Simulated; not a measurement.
Dipole-allowed excitations along the series with 102 electrons in [Rn] 5f14 7s2. All-electron calculation, scalar-relativistic Kohn-Sham, LDA (Slater exchange, Perdew-Wang correlation), spin-unpolarised, spherical densities, finite nucleus; Fermi nuclear charge, rms radius of each element as measured or else 0.836 A^(1/3) + 0.57 fm. Program: a radial shooting solver on a logarithmic mesh with Libxc functionals. Time-dependent linear response with the Hartree and adiabatic LDA kernel, continuum included through the Sternheimer equations, no spin-orbit coupling, so fine structure and intercombination lines are absent. Lines are the poles of the dipole polarisability below minus the highest occupied eigenvalue, found on a grid refined at the orbital gaps; the lowest seven at most are given, and weak or close lines can be missed. The first line takes the name of the lowest orbital gap if no other gap lies below it; otherwise a line is named after a gap within 0.6 % of it, if that gap stands alone.

| species | -e(HOMO) (eV) | lowest orbital gap (eV) | first line (eV) | f | static alpha (bohr^3) |
|---|---|---|---|---|---|
| No | 4.331 | 7s-7p 3.482 | 3.793 (7s-7p) | 1.48 | 101.3 |
| Lr+ | 11.742 | 7s-7p 5.651 | 6.285 (7s-7p) | 2.03 | 45.87 |
| Rf2+ | 20.663 | 7s-7p 7.745 | 8.582 (7s-7p) | 2.21 | 27.25 |

Time and hardware: 3 timed runs behind this needed 9.9 to 11 s of wall time each, on one thread (processor not recorded).
